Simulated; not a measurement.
Relaxation path of H6Si3 (drawn as [SiH2]=[SiH][SiH3]). Calculation: PBE-D3(BJ)/def2-TZVP, restricted as run.

```xyz
9

Si     0.3468     0.8056    -0.0800
Si     2.0027    -0.3536     0.0686
Si    -1.6765    -0.1362    -0.0116
H      0.4775     2.2622    -0.2322
H      3.3375     0.2616     0.0241
H      1.8662    -1.8097     0.2207
H     -1.8425    -0.8413     1.2680
H     -2.7064     0.9056    -0.1380
H     -1.8054    -1.0942    -1.1196
```
Charge 0, spin multiplicity 1.

Energy above the end point at the optimiser's evaluations (trial steps that it rejected included):

```json
[
 {"evaluation": "1", "kcal/mol": "7.76"},
 {"evaluation": "2", "kcal/mol": "1.60"},
 {"evaluation": "4", "kcal/mol": "1.30"},
 {"evaluation": "5", "kcal/mol": "1.28"},
 {"evaluation": "7", "kcal/mol": "1.27"},
 {"evaluation": "8", "kcal/mol": "1.58"},
 {"evaluation": "10", "kcal/mol": "1.01"},
 {"evaluation": "11", "kcal/mol": "1.00"},
 {"evaluation": "12", "kcal/mol": "0.91"},
 {"evaluation": "14", "kcal/mol": "0.85"},
 {"evaluation": "15", "kcal/mol": "0.75"},
 {"evaluation": "17", "kcal/mol": "0.57"},
 {"evaluation": "18", "kcal/mol": "0.42"},
 {"evaluation": "19", "kcal/mol": "0.35"},
 {"evaluation": "21", "kcal/mol": "0.16"},
 {"evaluation": "22", "kcal/mol": "0.02"},
 {"evaluation": "24", "kcal/mol": "0.00"},
 {"evaluation": "25", "kcal/mol": "0.00"},
 {"evaluation": "27", "kcal/mol": "0.00"},
 {"evaluation": "28", "kcal/mol": "0.00"}
]
```

Distances along the way (Å):

| evaluation | Si1–Si2 | Si1–Si3 | Si3–H7 |
|---|---|---|---|
| 1 | 2.03 | 2.23 | 1.47 |
| 6 | 2.15 | 2.33 | 1.49 |
| 11 | 2.17 | 2.33 | 1.50 |
| 17 | 2.17 | 2.34 | 1.50 |
| 22 | 2.17 | 2.32 | 1.50 |
| 28 | 2.17 | 2.33 | 1.50 |

Outcome: the intended bonds are there; minimum (C1). Another start of this set ends 11.4 kcal/mol lower at this level ([SiH2]1[SiH2][SiH2]1; D3h).
